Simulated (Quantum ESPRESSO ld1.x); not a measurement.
Values are calculated unless marked as measured or tabulated.
Problem. Fr I, 87 electrons, occupied as [Rn] 7s1 (the NIST ground configuration). Level of theory: Dirac Kohn-Sham, relativistic LDA (MacDonald-Vosko exchange, VWN5 correlation), spin-unpolarised, spherical densities, point nucleus (ld1.x of Quantum ESPRESSO 7.5). Some entries of the table are withheld. Estimate them.

orbital,occ.,eigenvalue (eV),r(max) (bohr)
1s1/2,2,-100444,0.0090
2s1/2,2,-18375.6,0.053
2p1/2,2,(1),0.039
2p3/2,4,(2),0.047
3s1/2,2,-4534.78,0.149
3p1/2,2,-4224.13,0.138
3p3/2,4,-3572.75,0.155
3d3/2,4,-3070.66,(3)
3d5/2,6,-2934.11,(4)
4s1/2,2,-1096.17,0.334
4p1/2,2,-958.593,0.331
4p3/2,4,-793.442,0.361
4d3/2,4,-571.113,0.353
4d5/2,6,-540.221,0.361
4f5/2,6,-248.143,0.313
4f7/2,8,-240.532,0.315
5s1/2,2,-219.900,0.708
5p1/2,2,-169.199,0.731
5p3/2,4,-133.519,0.804
5d3/2,4,-60.4031,0.892
5d5/2,6,-55.4332,0.921
6s1/2,2,-28.3841,1.59
6p1/2,2,(5),1.78
6p3/2,4,(6),2.00
7s1/2,1,-2.3295,4.53

Solution. 
(1) 2p1/2 eigenvalue (eV): -17692.1
(2) 2p3/2 eigenvalue (eV): -14825.1
(3) 3d3/2 r(max) (bohr): 0.120
(4) 3d5/2 r(max) (bohr): 0.124
(5) 6p1/2 eigenvalue (eV): -15.7102
(6) 6p3/2 eigenvalue (eV): -11.1331

Run time: the calculation behind this took 1.4 s (wall time) on one thread (processor not recorded).
